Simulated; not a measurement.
Es2+, 97 electrons, occupied as [Rn] 5f11.

Calculated with a radial shooting solver on a logarithmic mesh with Libxc functionals: Dirac Kohn-Sham, PBEsol, spin-unpolarised, spherical densities, finite nucleus; open shells fill j = l - 1/2 first; Fermi nuclear charge, rms radius 5.85 fm (estimated from 0.836 A^(1/3) + 0.57 fm).

Energy parts (hartree):
total: -33961.0061
kinetic: 43395.4690
electron-nucleus: -89305.4323
Hartree: 12490.6254
exchange-correlation: -541.6683

Orbitals (lengths in bohr, moments of r in powers of bohr):
orbital  occ.  eigenvalue (hartree)      <r>   <1/r>
1s1/2       2             -5091.919  0.01221   140.5
2s1/2       2             -978.9545  0.05033   36.17
2p1/2       2             -947.9251  0.04025   36.23
2p3/2       4             -744.1082  0.05148   24.82
3s1/2       2             -253.1193   0.1315   13.04
3p1/2       2             -238.6012   0.1229   12.97
3p3/2       4             -190.7462   0.1430   9.939
3d3/2       4             -167.7787   0.1227   9.844
3d5/2       6             -158.5081   0.1285   9.283
4s1/2       2             -67.47630   0.2840   5.597
4p1/2       2             -60.71785   0.2809   5.494
4p3/2       4             -47.78374   0.3194   4.454
4d3/2       4             -37.06907   0.3133   4.282
4d5/2       6             -34.75931   0.3244   4.084
4f5/2       6             -20.63570   0.3076   3.843
4f7/2       8             -19.99829   0.3129   3.769
5s1/2       2             -15.80840   0.5786   2.537
5p1/2       2             -13.02689   0.5963   2.427
5p3/2       4              -9.70215   0.6776   2.029
5d3/2       4              -5.62252   0.7430   1.809
5d5/2       6              -5.12997   0.7711   1.729
6s1/2       2              -2.64940    1.281   1.051
6p1/2       2              -1.82832    1.428  0.9309
6p3/2       4              -1.31958    1.698  0.7582
5f5/2       6              -0.72463    1.128   1.194
5f7/2       5              -0.65888    1.171   1.154

The highest occupied level is 5f7/2 at -17.929 eV. The electron density at the nucleus is 1.119e+07 e/bohr^3.

Timing: the calculation behind this took 0.26 s (wall time) on one thread (processor not recorded).
